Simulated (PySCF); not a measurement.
**Electron correlation in At (astatine, neutral)**

[Xe] 4f14 5d10 6s2 6p4 6d1, one real determinant (an excited configuration). Computed with PySCF 2.14 in aug-cc-pwCVDZ-PP with ECP60MDF (6s5p4d1f, 48 functions), with scalar relativity through the core potential. Frozen: 5s2 5p6 5d10; 7 electrons correlated.

```json
{"level": "CCSD", "correlation energy (mhartree)": "-74.58"}
{"level": "(T)", "correlation energy (mhartree)": "-3.11"}
{"level": "CCSD(T)", "correlation energy (mhartree)": "-77.69"}
```

Diagnostics: T1 = 0.0059, D1 = 0.0156, largest double amplitude 0.174.

Problem. Is a single reference adequate?

Solution. Not fully. The real determinant used has ⟨L²⟩ near 8 against 12 for a pure F term, so it mixes terms. Spin-orbit coupling is strong in this species (close to jj coupling), so the high-spin LS determinant is a model state, not a physical level. The outer electron is Rydberg-like, and this basis confines it to a smaller radius and binds it less than a complete one would. A double-excitation amplitude exceeds 0.15, a sign of near-degeneracy.

The reference is one real determinant that mixes LS terms of this configuration.

Spin-orbit coupling is strong in this species, so the high-spin LS determinant is a model state.
